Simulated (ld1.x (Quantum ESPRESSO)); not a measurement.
## What the settings do to the TM potential of neptunium

Base potential:

ld1.x (Quantum ESPRESSO) 7.5 input, shortened:

```
&input
   title='Np', zed=93., rel=1, dft='PBESOL', iswitch=3,
   config='[Rn] 5f4 6d2 7s1 7p0'
 /
 &inputp
   pseudotype=2, tm=.true., lloc=-2, rcloc=3.30,
   nlcc=.false.
 /
4
7S  1  0   1.00   0.00  2.75  2.75  0.0
6P  2  1   6.00   0.00  2.45  2.45  0.0
6D  3  2   2.00   0.00  3.85  3.85  0.0
5F  4  3   4.00   0.00  1.65  1.65  0.0
 &test
   configts(1)='5f4 6p6 6d2 7s1 7p0'
 /
```

Cutoffs, loose and tight: the cutoffs (Ry, on a coarse ladder) from which the occupation-weighted sum of valence levels, in a spherical-Bessel basis at the reference potential, stays within 10 and 1 mRy of its value at 400 Ry. They do not see the model core or the augmentation charge, which bear on the density cutoff. Test errors are all-electron minus pseudo excitation energies from the reference, over the configurations 5f4 6p6 6d1 7s2 7p0; 5f4 6p6 6d1 7s1 7p0; 5f4 6p6 6d1 7s0 7p0; 5f4 6p6 6d1.5 7s1.5 7p0; 5f4 6p6 6d0 7s2 7p1; 5f5 6p6 6d1 7s0 7p0; 5f4 6p5 6d1 7s2 7p0. A dash means not determined; rows that change the core or the reference have their own tests.

| change | outcome | cutoff, loose | cutoff, tight | bound ghosts | largest test error (meV) |
| --- | --- | --- | --- | --- | --- |
| base | generated | 100 Ry | 110 Ry | none | -237 |
| wave 5f (bound): rc 1.65 bohr becomes 5f (bound): rc 1.18 bohr | generated | 140 Ry | 160 Ry | none | -254 |
| wave 5f (bound): rc 1.65 bohr becomes 5f (bound): rc 1.36 bohr | generated | 120 Ry | 140 Ry | none | -250 |
| wave 5f (bound): rc 1.65 bohr becomes 5f (bound): rc 1.58 bohr | generated | 100 Ry | 120 Ry | none | -239 |
| wave 5f (bound): rc 1.65 bohr becomes 5f (bound): rc 1.86 bohr | generated | 90 Ry | 100 Ry | none | -216 |
| wave 5f (bound): rc 1.65 bohr becomes 5f (bound): rc 2.50 bohr | generated | 60 Ry | 70 Ry | none | -107 |

Question: What comes out with this change to the base: wave 5f (bound): rc 1.65 bohr becomes 5f (bound): rc 2.24 bohr?

Answer: outcome: generated; cutoff, loose: 70 Ry; cutoff, tight: 80 Ry; bound ghosts: none; largest test error (meV): -148.

Reading the sweep of the f radius (base included, trends over the rows without a ghost): The loose cutoff falls from 140 Ry at 1.18 to 60 Ry at 2.5 bohr. A larger radius leaves more room for a smooth pseudo-wave, so fewer plane waves are needed; a smaller one forces it to follow the all-electron wave where it bends sharply. The median size of the test errors (rows with all tests solved) stays near 14.3 meV.

Time and hardware: 7 timed runs behind this needed 3.8 s of wall time each, on one thread (processor not recorded).
